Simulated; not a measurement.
Species: Md XCI. Configuration: [Ne] 3s1 (the NIST ground configuration).

Calculated with a radial shooting solver on a logarithmic mesh with Libxc functionals: scalar-relativistic Kohn-Sham, PBE, spin-unpolarised, spherical densities, point nucleus.

Energy parts (hartree):
part                       energy
total                 -23174.2501
kinetic                30960.8506
electron-nucleus      -55232.9243
Hartree                 1315.0110
exchange-correlation    -217.1875

Orbitals (lengths in bohr, moments of r in powers of bohr; r(max) is where P^2 peaks; r(90%) holds 90 % of the orbital's charge):
orbital  occ.  eigenvalue (hartree)      <r>       <r^4>  r(90%)    r(max)
1s          2             -5752.799  0.01175   1.153e-07  0.0220  0.006737
2s          2             -1389.534  0.04883  0.00001427  0.0765   0.04117
2p          6             -1178.332  0.04674  0.00001420  0.0764   0.03625
3s          1             -567.0679   0.1192   0.0003915   0.174    0.1129
3p          0             -506.3860   0.1226   0.0004613   0.182    0.1162
4s          0             -303.0172   0.2227    0.004329   0.315    0.2253

The highest occupied level is 3s at -15430.7 eV. Summed over all electrons, <r^2> = 0.03842 bohr^2, which gives a Langevin (diamagnetic) susceptibility term of -0.0304 x 10^-6 cm^3/mol. For comparison, the ionisation energy in NIST's Atomic Spectra Database is 15400 eV (theoretical). In exact Kohn-Sham theory the highest level is minus the ionisation energy, but local and semilocal functionals leave it too shallow, through self-interaction and a potential that decays too fast; potentials with the right tail come closer.

Beside tabulated values, note that spin-unpolarised runs miss the spin-polarisation part of the exchange energy of open shells, and scalar-relativistic runs lack spin-orbit coupling.

Time and hardware: the run behind this needed 0.07 s of wall time on one thread (processor not recorded).
